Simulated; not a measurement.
Neutral moscovium, configuration [Rn] 5f14 6d10 7s2 7p3 (a chosen configuration; the ground configuration is not known). Calculated with a radial shooting solver on a logarithmic mesh with Libxc functionals: scalar-relativistic Kohn-Sham, LDA (Slater exchange, VWN5 correlation), spin-polarised, spherical densities, finite nucleus; open shells are filled with parallel spins first (spin-orbit coupling, left out, can overturn this in heavy ions); Fermi nuclear charge, rms radius 6.1 fm (estimated from 0.836 A^(1/3) + 0.57 fm).

Normalised radial functions P(r) = r R(r), r in bohr:

r          6p down    6d up  7p down
0.0004367   0.0021   0.0000   0.0006
0.0006014   0.0034   0.0000   0.0010
0.0008349   0.0056   0.0000   0.0016
0.00115     0.0091   0.0001   0.0026
0.001583    0.0146   0.0001   0.0041
0.002198    0.0235   0.0003   0.0066
0.003027    0.0372   0.0006   0.0105
0.004168    0.0580   0.0014   0.0164
0.005787    0.0892   0.0033   0.0252
0.007969    0.1311   0.0072   0.0370
0.01097     0.1825   0.0154   0.0515
0.01511     0.2330   0.0320   0.0657
0.02098     0.2577   0.0637   0.0727
0.02889     0.2133   0.1152   0.0601
0.03979     0.0628   0.1848   0.0176
0.05523    -0.1779   0.2465  -0.0503
0.07606    -0.3422   0.2313  -0.0964
0.1047     -0.2068   0.0691  -0.0576
0.1454      0.2398  -0.2090   0.0685
0.2002      0.4644  -0.3374   0.1298
0.2758     -0.0043  -0.0689  -0.0060
0.3828     -0.6360   0.4008  -0.1788
0.5272     -0.3134   0.4146  -0.0669
0.726       0.7035  -0.1862   0.2177
1.008       1.1776  -0.8220   0.2395
1.388       0.8018  -0.9305  -0.1002
1.911       0.2926  -0.6338  -0.4753
2.653       0.0536  -0.2833  -0.6122
3.654       0.0047  -0.0851  -0.5070
5.032       0.0002  -0.0153  -0.3077
6.985       0.0000  -0.0013  -0.1293
9.619       0.0000  0.0000  -0.0355

6p down: eigenvalue -85.918 eV, 4 radial nodes at r = 0.0436, 0.123, 0.275, 0.585 bohr, <r> = 1.08 bohr, 90 % of the charge inside 1.52 bohr. 6d up: eigenvalue -21.882 eV, 3 radial nodes at r = 0.114, 0.289, 0.669 bohr, <r> = 1.48 bohr, 90 % of the charge inside 2.19 bohr. 7p down (empty): eigenvalue -3.537 eV, 5 radial nodes at r = 0.0436, 0.123, 0.273, 0.568, 1.28 bohr, <r> = 3.33 bohr, 90 % of the charge inside 5.11 bohr.

Run time: the run behind this took 0.37 s of wall time on one thread (processor not recorded).
